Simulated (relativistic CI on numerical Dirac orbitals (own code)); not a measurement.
Calculated at this level of theory: Dirac-Coulomb-Breit CI, KLI orbitals optimised for each configuration, model QED, unscaled Slater integrals (own radial code, finite nucleus).

The strongest absorption lines from the ground level of an ion, among the configurations computed and to levels below about 50400 eV (vacuum wavelength in Å, gf): 0.2486 (0.18), 0.2587 (0.0066), 0.3012 (0.046), 0.3036 (0.68), 0.3388 (0.29), 0.3441 (0.022), 0.3968 (5.9e-05), 0.7796 (0.68).

(1) Which ion is it?
A. Og110+
B. Og112+
C. Og114+
D. Fm94+

## Answers

(1) B. Og112+ has 6 electrons and the ground level 2s²2p² ³P0; the strongest line goes to 2s2p³ ¹P°1. The pattern of lines fixes the number of electrons, and along that sequence the line energies rise steadily with the charge (about as its square where n changes within one kind of shell, about linearly where n is kept but much faster in heavy ions where fine structure, which grows about as Z⁴, sets the gap, and irregularly where shells cross), which fixes Z. Configurations outside the model, such as inner-shell arrays, can give stronger lines. At this charge energies of transitions that change n are usually good to better than 1 %, and those within a shell (Δn = 0) to a few per cent.

LS names give the leading component of a level, which can be under half, so a name can repeat, a term be missing and a line seem to break the LS rules.

The run behind this took 1.3 s of wall time on one thread (processor not recorded).
